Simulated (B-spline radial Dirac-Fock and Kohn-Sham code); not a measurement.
**Photoelectron lines of Cm³⁺ at 1300 eV**

System: the Cm³⁺ ion, configuration [Rn] 5f7.

Input file task.json (cfg lists n, l and occupation; rrms is the nuclear radius in fm):

```json
{"items": [{
  "Z": 96,
  "q": 3,
  "cfg": [[1, 0, 2], [2, 0, 2], [2, 1, 6], [3, 0, 2], [3, 1, 6], [3, 2, 10], [4, 0, 2], [4, 1, 6], [4, 2, 10], [4, 3, 14], [5, 0, 2], [5, 1, 6], [5, 2, 10], [5, 3, 7], [6, 0, 2], [6, 1, 6]],
  "A": 247,
  "rrms": 5.8153,
  "do": ["binding", "quiet", "photo"],
  "hv": [26.0, 35.7, 51.1, 64.2, 71.4, 76.0, 188.0, 217.0, 271.0, 442.0, 459.0, 487.0, 861.0, 868.0, 1300.0, 1920.0, 4560.0, 7060.0, 7870.0, 8720.0, 13500.0, 18500.0, 53900.0, 122000.0]
}]}
```

Launch: `python xray_run.py task.json out`

Calculated with a radial atomic solver, using the independent-particle Dirac-Slater model, thresholds from Dirac-Fock. The asymmetry parameter β is from the dipole term alone. Kinetic energies are from the vacuum level. Open shells are spread statistically over j, without multiplet splitting.

The last column is dσ/dΩ = σ/(4π) · [1 − (β/2) P₂(cos θ)] at θ = 90° from the beam of unpolarised light.

| subshell | electrons | binding (eV) | kinetic (eV) | σ (kb) | β | dσ/dΩ (kb/sr) |
| --- | --- | --- | --- | --- | --- | --- |
| 4p3/2 | 4 | 1247.8 | 52.16 | 135 | -0.33 | 9.88 |
| 4d3/2 | 4 | 958.7 | 341.3 | 187 | 0.05 | 15.1 |
| 4d5/2 | 6 | 905.2 | 394.8 | 298 | 0.48 | 26.6 |
| 4f5/2 | 6 | 522.7 | 777.3 | 519 | 0.77 | 49.2 |
| 4f7/2 | 8 | 508.7 | 791.3 | ? | ? | ? |
| 5s | 2 | 423.8 | 876.2 | 13.3 | 1.44 | 1.44 |
| 5p1/2 | 2 | 348.7 | 951.3 | 10.7 | 1.06 | 1.08 |
| 5p3/2 | 4 | 276.3 | 1023.7 | 43.7 | 1.10 | 4.43 |
| 5d3/2 | 4 | 163.6 | 1136.4 | 45.7 | 0.87 | 4.43 |
| 5d5/2 | 6 | 152.7 | 1147.3 | 68.7 | 1.18 | 7.07 |
| 5f5/2 | 3 | 35.84 | 1264.2 | 23.0 | 1.02 | 2.30 |
| 5f7/2 | 4 | 34.45 | 1265.5 | 28.9 | 1.04 | 2.90 |
| 6s | 2 | 88.94 | 1211.1 | 3.06 | 1.51 | 0.336 |
| 6p1/2 | 2 | 64.35 | 1235.7 | 2.21 | 1.24 | 0.230 |
| 6p3/2 | 4 | 51.56 | 1248.4 | 7.43 | 1.21 | 0.770 |

Question: What are σ and β for 4f7/2?

Answer: σ = 667 kb, the largest of all subshells and 32 % of the total, and β = 0.80, which gives dσ/dΩ = 63.7 kb/sr.

Run: 6.1 s of CPU time on 1 thread of Intel(R) Xeon(R) Platinum 8559C (shared host), peak memory 0.50 GiB.
